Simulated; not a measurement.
`FC#[C][GeH3]` + H₂O → `OC#[C][GeH3]` + H–F at 298.15 K and 1 bar (formal hydrolysis of a C–F bond).

Computed with an electronic-structure code on PBE0-D4/def2-TZVP structures; ΔE is electronic, products minus reactants. CBS: MP2 limit from def2 TZ/QZ plus the TZ coupled-cluster correction, frozen cores. This one scheme is used for every species. For Ge outer-core shells are correlated without core-valence functions, which leaves a few kJ/mol of doubt a bond. Scalar relativity is left out up to krypton. Each species was taken in one conformer, which may not be the lowest.

```
       species  CCSD(T)/CBS energy (Eh)  H − E (kJ/mol)  S (J/(mol·K))
`FC#[C][GeH3]`              -2253.70460           109.8          304.6
           H₂O                -76.37941            66.4          188.7
`OC#[C][GeH3]`              -2229.70457           142.2          340.5
           H–F               -100.39570            33.5          173.6
```

H − E and S are ideal-gas, rigid-rotor, harmonic terms from PBE0-D4/def2-TZVP, for one conformer and one mirror image of each species. 1 Eh = 2625.50 kJ/mol, R = 8.31446 J/(mol·K).

By hand: ΔE, ΔH, ΔS and ΔG.

ΔE = (-2229.70457) + (-100.39570) − (-2253.70460) − (-76.37941) = -0.01626 Eh = -42.7 kJ/mol. Δ(H − E) = 142.2 + 33.5 − 109.8 − 66.4 = -0.5, so ΔH = -43.2 kJ/mol. ΔS = 340.5 + 173.6 − 304.6 − 188.7 = 20.8 J/(mol·K). ΔG = -43.2 − 298.15 × (20.8)/1000 = -49.4 kJ/mol.

By hand: the equilibrium constant, and the temperature at which ΔG would vanish if ΔH and ΔS stayed fixed.

log₁₀ K = −ΔG/(RT ln 10) = 8.7. ΔH and −TΔS have one sign here, so there is no such temperature.

ΔH outweighs TΔS. A doubt of 5 kJ/mol in ΔE shifts log₁₀ K by 0.9 here. Other conformers and mirror images would add mixing entropy, several J/(mol·K) or more a flexible species. Modes under 60 cm⁻¹, often nearly free rotors, make the harmonic entropy too high. These are equilibria of isolated gas molecules and say nothing of rates. Largest T1 diagnostic: 0.013 (customary marks: 0.02 for closed shells, 0.045 for open ones).

Wall times of runs on species here (2 to 8 atoms): PBE0-D4/def2-TZVP relaxation (4 runs), 0.76 to 25 s each; PBE0-D4/def2-TZVP vibrational analysis (4 runs), 0.8 s to 2.1 min each. They ran on 2 threads of Arm Neoverse V2 or Intel Xeon 6975P-C (where recorded). Some hosts were shared, and the program was a development build.
